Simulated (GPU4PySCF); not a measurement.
Cr(Bz)2 (C12H12Cr), SMILES [Cr].c1ccccc1.c1ccccc1 (of its parts, which are bonded in the computed structure), neutral, multiplicity 1.

Geometry: r2SCAN-D4/def2-TZVP. The multiplicity is an assumed one; other spin states were not compared. The isomer is the one that the SMILES or the coordinates give; other isomers of the formula were not compared.

The numbers are results of PBE/def2-TZVPD run with GPU4PySCF, not measurements.

Gas-phase values at a fixed geometry.

Estimate the frontier levels, gap, dipole moment and polarisability. (The exact figures need the calculation; the answer reports its results.)


The highest occupied level is -3.04 eV. The lowest empty level is -1.03 eV, the orbital gap is 2.01 eV and the dipole moment is 0.00 D. The quadrupole, principal values (traceless, Buckingham form, about the centre of nuclear charge) is -14.48, 7.24, 7.24 D·Å and the mean static polarisability is 166.2 bohr³ (24.63 Å³). The polarisability, principal values is 157.1, 157.1, 184.5 bohr³.
